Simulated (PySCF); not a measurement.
**How the electrostatic solvation energy scales with the dielectric constant**

System: CH$_{3}$BCl$_{2}$ (SMILES CB(Cl)Cl), singlet, at a GFN2-xTB geometry. Level: PBE/6-31G (PySCF). Sums are taken with unrounded values, so a last digit can differ.

IEF-PCM at a fixed geometry gives E(solvent) - E(gas) = -1.47 kcal/mol in dimethylsulfoxide (ε = 46.826). Other solvents: acetonitrile (ε = 35.688), tetrahydrofuran (ε = 7.4257).

Q: Estimate the other solvents by scaling with f(ε) = (ε - 1)/(2ε + 1) (Onsager, for a dipole).

A: f = 0.4842 for dimethylsulfoxide; each estimate is -1.47 × f(ε)/0.4842.
| solvent | f(ε) | estimate (kcal/mol) | IEF-PCM run (kcal/mol) |
|---|---|---|---|
| acetonitrile | 0.4793 | -1.46 | -1.46 |
| tetrahydrofuran | 0.4054 | -1.23 | -1.23 |
The scaling leaves out higher multipoles, the cavity's shape and the solute's polarisation. Cavity and dispersion terms are in neither column.
